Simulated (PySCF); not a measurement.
This PySCF input asks for the NMR shieldings of `InChI=1S/C5H11BO2S/c1-6(3-4-7)5-9(2)8/h4H,3,5H2,1-2H3/t9-/m0/s1`; the geometry comes from GFN2-xTB.

```python
import basis_set_exchange as bse
import numpy as np
from pyscf import gto, dft
from pyscf.prop import nmr

atoms = """
C    -0.872368   -1.767373    0.886306
B    -0.747960   -0.821290   -0.349482
C    -2.024347   -0.088154   -0.977641
C    -2.025248    1.223325   -0.264941
O    -1.313067    2.154972   -0.542732
C     0.666819   -0.325340   -0.787267
S     1.036770    1.176992    0.308945
C     2.878440    0.959451    0.251499
O     0.665430    0.802072    1.672841
H    -1.872735   -2.128098    1.108895
H    -0.198046   -2.620933    0.867333
H    -0.543951   -1.153365    1.733752
H    -1.880371    0.089154   -2.042861
H    -2.960241   -0.613917   -0.808918
H    -2.708571    1.273416    0.601942
H     1.472293   -1.034291   -0.617601
H     0.749532    0.088017   -1.789224
H     3.204221    0.974234   -0.781803
H     3.319251    1.792172    0.789975
H     3.149001    0.029634    0.737945
"""
names = dict.fromkeys(["C", "B", "O", "S", "H"], "pcSseg-1")
basis = {el: gto.basis.parse(bse.get_basis(n, elements=[el], fmt="nwchem")) for el, n in names.items()}
mol = gto.M(atom=atoms, basis=basis, charge=0, verbose=0)
mf = dft.RKS(mol, xc="PBE0")
mf.grids.level = 2
mf.grids.alignment = dft.numint.BLKSIZE   # the property module wants whole blocks of grid points
mf.conv_tol = 1e-9
mf.kernel()

calc = nmr.RKS(mf)   # GIAO
C = mf.mo_coeff
Co = C[:, mf.mo_occ > 0]
resp = mf.gen_response(singlet=True, hermi=2)
def vind(x):   # induced exchange potential for any number of trial vectors
    d = np.einsum("pi,xij,qj->xpq", C, 2 * x.reshape(-1, C.shape[1], Co.shape[1]), Co, optimize=True)
    return np.einsum("xpq,pi,qj->xij", resp(d - d.transpose(0, 2, 1)), C, Co, optimize=True).ravel()
mo1, _ = nmr.rhf.solve_mo1(calc, with_cphf=vind)
sigma = calc.kernel(mo1)
for i, s in enumerate(sigma):   # ppm
    print("%2d %-2s %9.2f" % (i, mol.atom_pure_symbol(i), np.trace(s) / 3))
```

Question: Give the expected output.

Answer: 
```
 0 C     160.95
 1 B      22.47
 2 C     126.70
 3 C     -13.98
 4 O    -373.91
 5 C     122.89
 6 S     144.62
 7 C     134.37
 8 O     243.03
 9 H      30.30
10 H      30.41
11 H      30.36
12 H      28.54
13 H      28.01
14 H      22.08
15 H      28.77
16 H      29.11
17 H      29.57
18 H      29.11
19 H      29.48
```

These numbers come from an equivalent density-fitted implementation of the same equations, which agrees with the script to about 0.01 ppm for H and up to a few tenths of a ppm for heavy atoms, so last digits may differ.

Size and cost of the density-fitted run: 215 basis functions, 91 s wall time on 1 thread of an Arm Neoverse N1, shared host; peak memory 0.96 GiB.
